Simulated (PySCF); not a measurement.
HF₂, charge -1, singlet, geometry from GFN2-xTB.

Here is a job for PySCF.
```python
from pyscf import gto, scf, mp

mol = gto.M(
    atom='''
F    -0.00000000   -0.00000000   -1.14069843
H     0.00000000    0.00000000    0.00000000
F     0.00000000    0.00000000    1.14069843
''',
    basis='def2-svpd',
    charge=-1,
    verbose=4,
)

mf = scf.RHF(mol)
mf.kernel()

pt = mp.MP2(mf, frozen=2)
pt.kernel()
print('E(MP2) = %.10f' % pt.e_tot)
```

**Question.** Estimate the number of basis functions that MP2/def2-SVPD (PySCF) returns for this input.

**Answer.** 54

**Question.** What SCF-reference HOMO energy does MP2/def2-SVPD give?

**Answer.** -7.90 eV
